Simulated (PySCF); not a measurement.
Isomers of C9H6O, one GFN2-xTB conformer each. Single-point energies are computed at PBE0/pcSseg-1 (PySCF, gas phase, no added dispersion term), electronic only.

```json
{"SMILES": "C#Cc1ccc(C=O)cc1", "GFN2-xTB relative energy (kcal/mol)": "0.0"}
{"SMILES": "C#Cc1ccccc1C=O", "GFN2-xTB relative energy (kcal/mol)": "0.2"}
{"SMILES": "C#CC(=O)c1ccccc1", "GFN2-xTB relative energy (kcal/mol)": "1.0"}
```

Conformers: `[CH:1]#[C:2][c:3]1[cH:4][cH:5][c:6]([CH:7]=[O:8])[cH:9][cH:10]1` with C5–C6–C7–O8 180°; `[CH:1]#[C:2][c:3]1[cH:4][cH:5][cH:6][cH:7][c:8]1[CH:9]=[O:10]` with C7–C8–C9–O10 0°; `[CH:1]#[C:2][C:3](=[O:4])[c:5]1[cH:6][cH:7][cH:8][cH:9][cH:10]1` with C2–C3–C5–C6 180°.

Q: What does PBE0/pcSseg-1 give for the same structures?

A: 
```
          SMILES  PBE0/pcSseg-1 E (Eh)  PBE0/pcSseg-1 (kcal/mol)  GFN2-xTB (kcal/mol)  point group
C#Cc1ccc(C=O)cc1            -421.17366                       0.0                  0.0           Cs
  C#Cc1ccccc1C=O            -421.17167                       1.2                  0.2           Cs
C#CC(=O)c1ccccc1            -421.17008                       2.2                  1.0           Cs
```

Both levels put the same isomer lowest; measured from each level's own lowest isomer, the values differ by up to 1.2 kcal/mol (C#CC(=O)c1ccccc1: 1.0 against 2.2). Neighbours under 2.5 kcal/mol apart (C#Cc1ccc(C=O)cc1 and C#Cc1ccccc1C=O; C#Cc1ccccc1C=O and C#CC(=O)c1ccccc1) can change places with a better method, another conformer or zero-point energy.

Q: Which frontier levels, dipoles and rotational constants go with these structures?

A: 
| SMILES | HOMO (eV, PBE0/pcSseg-1) | LUMO (eV) | dipole (D) | A, B, C (MHz) |
| --- | --- | --- | --- | --- |
| C#Cc1ccc(C=O)cc1 | -7.36 | -2.32 | 3.11 | 5102, 719.5, 630.6 |
| C#Cc1ccccc1C=O | -7.38 | -2.16 | 3.33 | 1636, 1503, 783.2 |
| C#CC(=O)c1ccccc1 | -7.78 | -2.33 | 3.46 | 2955, 986.0, 739.3 |

Timing: 3 timed runs behind this (PBE0/pcSseg-1 NMR shielding; inputs of 16 atoms) needed 32 to 97 s of wall time each, on one thread of Arm Neoverse V1 (where recorded). Some hosts were shared with other jobs, which can slow a run.
